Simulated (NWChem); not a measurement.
# C$_{2}$H$_{5}$NOSi; SMILES CC1=N[SiH2]O1

```xyz
10

C      0.0060     2.1915    -0.0001
C      0.0976     0.7030     0.0014
N      1.1667    -0.0462     0.0083
Si    -0.0106    -1.3865    -0.0005
O     -1.1083    -0.0014    -0.0068
H     -0.5752     2.5322     0.8804
H      1.0173     2.6330     0.0166
H     -0.5442     2.5317    -0.9006
H     -0.1258    -2.2234    -1.2379
H     -0.1447    -2.2259     1.2333
```
Atoms are numbered in this order, from 1.

Computed with NWChem. Structure relaxed at the PBE-D3(BJ)/def2-SVP level. Level: M05-2X/def2-SVP with SMD (1 M gas to 1 M solution), gas-phase geometry. Reactions with the solvent are ignored.

Task: What does the run give for solvent 1-octanol? Quantities: solvation free energy (kcal/mol); cavity-dispersion-structure term (kcal/mol); dipole in solution (D).

Result: The solvation free energy (kcal/mol) is -5.1 and the cavity-dispersion-structure term (kcal/mol) comes out as 1.3. The dipole in solution (D) is 1.09.
